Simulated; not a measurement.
Results of a calculation; reference values are marked as such.
Exchange energies: the exact (Fock) value of the Kohn-Sham orbitals and density-functional approximations, as 100 (|E| - |E exact|)/|E exact|, negative where the magnitude is too small. Species: Ra2+ [Rn]; Ge4+ [Ar] 3d10; Fr [Rn] 7s1; Fr4+ [Hg] 6p3. Code: a radial shooting solver on a logarithmic mesh with Libxc functionals. Model: non-relativistic Kohn-Sham, exchange-only B88, spin-polarised, spherical densities, point nucleus. Every spin shell is full or empty, so the densities are truly spherical. Functionals are evaluated on that one density, not self-consistently.

functional           Ra2+      Ge4+        Fr      Fr4+
exact (hartree)  -401.072  -76.3113  -394.291  -393.245
LDA                 -3.69     -5.79     -3.70     -3.71
B88                 +0.02     +0.14     +0.02     +0.02
PBE                 -0.38     -0.36     -0.38     -0.38
RPBE                -0.27     -0.05     -0.27     -0.26
PW91                0.00     +0.08     0.00     0.00
OPTX                +1.95     +0.90     +1.94     +1.95
WC                  -0.64     -0.97     -0.64     -0.64
EV93                -0.59     +0.25     -0.58     -0.57
APBE                +0.18     +0.52     +0.19     +0.19
TPSS                -0.49     +0.04     -0.49     -0.48
revTPSS             -0.94     -0.68     -0.93     -0.93
SCAN                +0.01     +0.28     +0.01     +0.01
r2SCAN              -0.23     +0.04     -0.23     -0.23
MS2                 -0.71     -0.34     -0.71     -0.70
MVS                 +0.03     +0.09     +0.03     +0.04

Cost: 4 timed runs behind this took 0.17 to 0.33 s of wall time each, on one thread (processor not recorded).
